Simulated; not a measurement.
Reaction (ligand exchange at the Si–N bond): `CC1[SiH2]N1[SiH3]` + `O[CH2][ZnH]` → `[SiH3]O[CH2][ZnH]` + `CC1N[SiH2]1`

Program: an electronic-structure code. Geometries: PBE0-D4/def2-TZVP. ΔE: electronic, gas phase. CCSD(T)/CBS adds triple-zeta CCSD(T) − MP2 to the extrapolated MP2 energy (def2 sets, frozen cores). Functionals use def2-TZVPP. B3LYP here is the variant with VWN-RPA as its local correlation; programs differ in this. Scalar relativity is left out up to krypton. Each species was taken in one conformer, which may not be the lowest.

`CC1[SiH2]N1[SiH3]`:

```xyz
14

C     0.661    0.854   -1.587
C     0.235    0.860   -0.144
Si   -1.506    0.863    0.441
N    -0.373   -0.406    0.372
Si    0.382   -1.760    1.092
H    -0.129    0.461   -2.231
H     0.903    1.866   -1.920
H     1.550    0.231   -1.733
H     0.980    1.293    0.529
H    -1.879    1.438    1.755
H    -2.645    0.821   -0.505
H     1.221   -2.492    0.104
H     1.278   -1.368    2.221
H    -0.680   -2.662    1.606
```

`O[CH2][ZnH]`:

Cartesian coordinates in Å:
```
O 0.925 -1.087 0.485
C -0.299 -0.343 0.424
Zn -0.332 0.957 -1.063
H 1.626 -0.493 0.759
H -0.535 0.104 1.398
H -1.082 -1.086 0.246
H -0.303 1.948 -2.250
```

`[SiH3]O[CH2][ZnH]`:

```xyz
10

Si    1.705   -0.511    0.071
O     0.177   -0.169    0.571
C    -0.791    0.302   -0.379
Zn   -2.470    0.606    0.599
H     2.456   -0.969    1.265
H     2.353    0.696   -0.515
H     1.695   -1.577   -0.971
H    -0.922   -0.436   -1.183
H    -0.433    1.224   -0.858
H    -3.769    0.833    1.399
```

`CC1N[SiH2]1`:

```xyz
11

C     0.019    1.469   -0.394
C     0.476    0.067   -0.096
N     0.018   -0.492    1.212
Si   -0.556   -1.450   -0.105
H    -1.046    1.585   -0.185
H     0.558    2.195    0.223
H     0.192    1.719   -1.444
H     1.531   -0.104   -0.322
H     0.742   -0.779    1.854
H     0.087   -2.748   -0.424
H    -2.019   -1.461   -0.321
```

Question: Is it downhill or uphill in electronic energy at CCSD(T)/CBS, and by how much? (Best estimate.)

Answer: The calculation gave: Downhill: ΔE = -6.8 kcal/mol.

Question: What do these levels give: PBE-D4, r2SCAN-D4, B3LYP-D4, B2PLYP, PBE, PBE0, HF/def2-TZVPP, SCS-MP2/def2-TZVPP, CCSD(T)/def2-TZVPP, MP2/def2-QZVPP, HF/CBS(def2), CCSD/CBS(def2)? (Best estimate.)

Answer: The calculation gave: PBE-D4 -5.5, r2SCAN-D4 -6.7, B3LYP-D4 -6.2, B2PLYP -7.3, PBE -6.3, PBE0 -6.3, HF/def2-TZVPP -8.1, SCS-MP2/def2-TZVPP -7.1, CCSD(T)/def2-TZVPP -7.1, MP2/def2-QZVPP -6.5, HF/CBS(def2) -8.2, CCSD/CBS(def2) -6.9 kcal/mol.

Largest T1 diagnostic among the species: 0.014.

The D4 term adds +1.2 kcal/mol with B3LYP and +0.7 kcal/mol with PBE0; it sums over pairs of atoms, weighted by their polarisabilities, and B3LYP, whose exchange is more repulsive, gets the larger term. In def2-TZVPP, CCSD(T) changes the Hartree–Fock value by +1.0 kcal/mol (the triples alone add +0.1 kcal/mol) and MP2 changes it by +1.4 kcal/mol.

Wall times of runs on species here (7 to 14 atoms): PBE-D4/def2-TZVPP single point (4 runs), 2.2 to 3.9 s each; PBE0-D4/def2-TZVPP single point (4 runs), 2.8 to 4.2 s each; r2SCAN-D4/def2-TZVPP single point (4 runs), 4.3 to 7.5 s each; PBE0-D4/def2-TZVP relaxation (4 runs), 22 to 48 s each; PBE0-D4/def2-TZVP vibrational analysis (3 runs), 85 s to 3.3 min each; CCSD(T)/def2-TZVPP single point (2 runs), 8 to 11 min each. They ran on 2 to 4 threads of Arm Neoverse V1 or Arm Neoverse V2 (where recorded). Some hosts were shared with other jobs. The program was a development build.
